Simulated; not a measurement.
Fe+, 25 electrons, occupied as [Ar] 3d6 4s1. Method: scalar-relativistic Kohn-Sham, SCAN, spin-polarised, spherical densities, finite nucleus; open shells are filled with parallel spins first; meta-GGA in the generalised Kohn-Sham scheme; Fermi nuclear charge, rms radius 3.7377 fm; computed with a radial shooting solver on a logarithmic mesh with Libxc functionals.

Unscreened Slater integrals over Kohn-Sham orbitals (cm^-1). They are taken over the spin-up orbitals.

integral,value
"F0(4s,4s)",75861
"F0(4s,3d)",94920
"G2(4s,3d)",12746
"F0(4s,3p)",97490
"G1(4s,3p)",6026.5
"F0(4s,3s)",97939
"G0(4s,3s)",4272.4
"F0(3d,3d)",187470
"F2(3d,3d)",85230
"F4(3d,3d)",52745
"F0(3d,3p)",206800
"F2(3d,3p)",96560
"G1(3d,3p)",119700
"G3(3d,3p)",72202
"F0(3d,3s)",211670
"G2(3d,3s)",90572
"F0(3p,3p)",231920
"F2(3p,3p)",116070
"F0(3p,3s)",237920
"G1(3p,3s)",157780
"F0(3s,3s)",244500

Derived for the open shells (J is the average intra-shell exchange parameter used in DFT+U). 3d: Racah B = F2/49 - 5 F4/441 = 1141 cm^-1, C = 35 F4/441 = 4186 cm^-1, C/B = 3.67, F4/F2 = 0.619, J = (F2 + F4)/14 = 9855 cm^-1.

Time and hardware: the run behind this took 0.26 s on one thread (processor not recorded).
